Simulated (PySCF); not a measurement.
# Electron correlation in Bk⁶⁰⁺ (berkelium, charge +60)

[Kr] 4d1, 2D determinant. Computed with PySCF 2.14 in an even-tempered Gaussian basis (18 s from 9.2 bohr⁻², ratio 2.5; 14 p from 12 bohr⁻², ratio 2.5; 8 d from 12 bohr⁻², ratio 2.5; 4 f from 48 bohr⁻², ratio 2.7; 3 g from 73 bohr⁻², ratio 2.7), with the spin-free X2C one-electron Hamiltonian (Gaussian nucleus). Frozen: [Ar] 3d10; 9 electrons correlated; the 36 highest virtual orbitals of each spin left out.

```csv
level,correlation energy (mhartree)
CCSD,-312.78
(T),-0.81
CCSD(T),-313.59
```

Diagnostics: T1 = 0.00027, D1 = 0.0007, largest double amplitude 0.020.

Spin-orbit coupling, absent here, splits the open shell strongly.

Cost of the coupled-cluster step: 85 s of wall time on 1 thread of Neoverse-V2 (shared host), for 9 correlated electrons.

Iterations:

```
CC2 = 0
CCSD nocc = (np.int64(5), np.int64(4)), nmo = (105, 105)
frozen orbitals [[0, 1, 2, 3, 4, 5, 6, 7, 8, 9, 10, 11, 12, 13, 119, 120, 121, 122, 123, 124, 125, 126, 127, 128, 129, 130, 131, 132, 133, 134, 135, 136, 137, 138, 139, 140, 141, 142, 143, 144, 145, 146, 147, 148, 149, 150, 151, 152, 153, 154], [0, 1, 2, 3, 4, 5, 6, 7, 8, 9, 10, 11, 12, 13, 119, 120, 121, 122, 123, 124, 125, 126, 127, 128, 129, 130, 131, 132, 133, 134, 135, 136, 137, 138, 139, 140, 141, 142, 143, 144, 145, 146, 147, 148, 149, 150, 151, 152, 153, 154]]
max_cycle = 100
direct = 0
conv_tol = 1e-08
conv_tol_normt = 1e-06
diis_space = 8
diis_start_cycle = 0
Init t2, MP2 energy = -0.298284272680823
Init E_corr(UCCSD) = -0.298284272681734
cycle = 1  E_corr(UCCSD) = -0.311507955424428  dE = -0.0132236827  norm(t1,t2) = 0.00510657
cycle = 2  E_corr(UCCSD) = -0.312641779322099  dE = -0.0011338239  norm(t1,t2) = 0.000605745
cycle = 3  E_corr(UCCSD) = -0.31278064720295  dE = -0.000138867881  norm(t1,t2) = 9.04146e-05
cycle = 4  E_corr(UCCSD) = -0.31277822972735  dE = 2.4174756e-06  norm(t1,t2) = 2.90534e-06
cycle = 5  E_corr(UCCSD) = -0.312778229071324  dE = 6.56025234e-10  norm(t1,t2) = 8.71223e-08
UCCSD converged
E(UCCSD) = -29148.48419567958  E_corr = -0.3127782290713245
UCCSD(T) correction = -0.000814012723068246
```

At this charge the one-electron X2C treatment keeps the bare 1/r₁₂, with no two-electron picture change or Breit term. The effect here is smaller than on the frozen 1s shell; and a scalar Hamiltonian misses the large spin-orbit splitting of the p shells, which matters for ns² → np² pairs.
